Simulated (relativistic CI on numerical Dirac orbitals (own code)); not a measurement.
Computed by Dirac-Coulomb-Breit CI, KLI orbitals optimised for each configuration, model QED (radiative potential, 1s self-energy scaled to tabulated hydrogen-like ionisation energies up to Z = 110 and extrapolated), unscaled Slater integrals (own radial code, finite nucleus).

The strongest absorption lines from the ground level of an ion, among the configurations computed and to levels below about 1210 eV (vacuum wavelength in Å, gf): 12.223 (0.58), 12.270 (0.36), 12.309 (0.14), 12.397 (0.052), 12.405 (0.051), 12.441 (0.11), 31.481 (2.2), 108.67 (0.33).

Q: Which ion is it?
A. Cn51+
B. Rf43+
C. Lv55+
D. Hs47+

A: A. Cn51+ has 61 electrons and the ground level 4d10 4f14 5s 2S_1/2; the strongest line goes to 4d10 4f14 5p 2P°_3/2. The pattern of lines fixes the number of electrons, and along that sequence the line energies rise steadily with the charge (about as its square where n changes within one kind of shell, about linearly where n is kept but much faster in heavy ions where fine structure, which grows about as Z⁴, sets the gap, and irregularly where shells cross), which fixes Z. Configurations outside the model, such as inner-shell arrays, can give stronger lines. At this charge energies of transitions that change n are usually good to better than 1 %, and those within a shell (Δn = 0) to a few per cent.

LS names give the leading component of a level, which can be under half, so a name can repeat, a term be missing and a line seem to break the LS rules.

Time and hardware: the calculation behind this took 1.9 s on one thread (processor not recorded).
